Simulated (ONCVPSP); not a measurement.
**Transferability test, ONCV potential for Cm**

```
Element                 : Cm
Generator               : ONCVPSP 4.0.1
Type                    : optimised norm-conserving Vanderbilt (ONCV)
Functional              : PBEsol
Relativity              : fully relativistic
Frozen core             : [Xe] 4f14 5d10
Valence charge          : 18
Reference configuration : 5f7 6s2 6p6 6d1 7s1.5 (charge +0.5)
Partial waves           : 6s+7s: rc 2.30 bohr, ncon 4, nbas 7, qcut 5.3 1/bohr, 2 projectors; 6p: rc 1.60 bohr, ncon 4, nbas 9, qcut 6.2 1/bohr, 1 projector; 6d: rc 3.65 bohr, ncon 3, nbas 8, qcut 4.7 1/bohr, 2 projectors, debl 0.6 Ha; 5f: rc 1.50 bohr, ncon 4, nbas 8, qcut 11.1 1/bohr, 1 projector
Local potential         : polynomial inside 1.15 bohr (lpopt 5, dvloc0 0 Ha)
Core correction         : Teter function, fcfact 4.75, rcfact 1.4
```

Open shells are filled in proportion to 2j + 1.

Energies are relative to the spin-unpolarised reference configuration 5f7 6s2 6p6 6d1 7s1.5; without spin polarisation the order of configurations can differ from experiment. Not all tests gave a result: 1 of 4 tests not solved or not reliable.

| valence configuration | charge | ΔE all-electron (eV) | error AE − PS (meV) |
| --- | --- | --- | --- |
| 5f7 6s2 6p6 6d1 7s2 | 0 | -2.924 | -0.2 |
| 5f7 6s2 6p6 6d1 7s1 | +1 | 4.265 | -0.2 |
| 5f7 6s2 6p6 6d1 7s0 | +2 | 17.079 | -3.0 |

Levels in the configuration 5f7 6s2 6p6 6d1 7s0:

```
   level  all-electron (eV)  pseudo (eV)
5f j=7/2            -19.850      -19.885
5f j=5/2            -21.256      -21.294
6s j=1/2            -69.663      -69.688
6p j=3/2            -36.963      -36.953
6p j=1/2            -48.951      -48.948
6d j=5/2            -14.167      -14.159
6d j=3/2            -14.998      -14.989
```

Note: ghosts flagged at negative energy: s at -190.3 eV, p3/2 at -126.0 eV, p1/2 at -69.3 eV; GHOST(+) flagged for d5/2 at 67.1 eV, d3/2 at 157.9 eV. A true bound ghost makes a file unfit for plane-wave use.

Timing: the ONCVPSP run behind this took 8.8 s (wall time) on one thread (processor not recorded).
